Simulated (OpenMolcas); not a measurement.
**Rn5+: the spin-orbit constant, worked from levels**

- Program: OpenMolcas
- Basis: ANO-RCC-VQZP [9s8p6d4f3g]
- Scalar Hamiltonian: DKH2, point nucleus
- Active space: 1 electron in 9 orbitals (RAS2 6p; RAS3 6d 7s, at most 1 electron)
- State averaging: 2S+1 = 2 odd, 3 roots; 2S+1 = 2 even, 6 roots
- Spin-orbit coupling: RASSI with atomic mean-field integrals over the reference wave functions, term energies averaged over their components

Methods: RASSCF; SS-RASPT2, IPEA 0.25 Eh, imaginary shift 0.1 Eh (closed shells correlated: 5d 6s).

**The spin-orbit constant.** For the Hund term 2P* of p1, E(J) = (A/2) J(J+1) + constant and ζ = 2S·A = A. From J = 1/2 to J = 3/2 the energy changes by 1.5 A.

```csv
Source,E(3/2) - E(1/2),A,ζ
RASSCF,38427.6,25618.4,25618
SS-RASPT2,38427.6,25618.4,25618
```

All in cm-1. Both methods take the spin-orbit matrix elements from the reference wave functions, so the second can move ζ only through the term energies and any multistate remixing.

Spin-orbit splittings of 6p shells tend to come out small when the coupling is added on scalar orbitals. With one active electron the reference holds no correlation, so core polarisation is missing (holds for RASSCF). With one active electron, CASPT2 adds the correlation within the correlated inactive shells and between them and that electron, and leaves the splitting within a term as the reference gives it (holds for SS-RASPT2). Levels of configurations outside the active space are missing.

* marks odd parity.

Of two timed runs behind this, the shorter took 5 s of wall time and the longer 13 s, on one thread (processor not recorded).
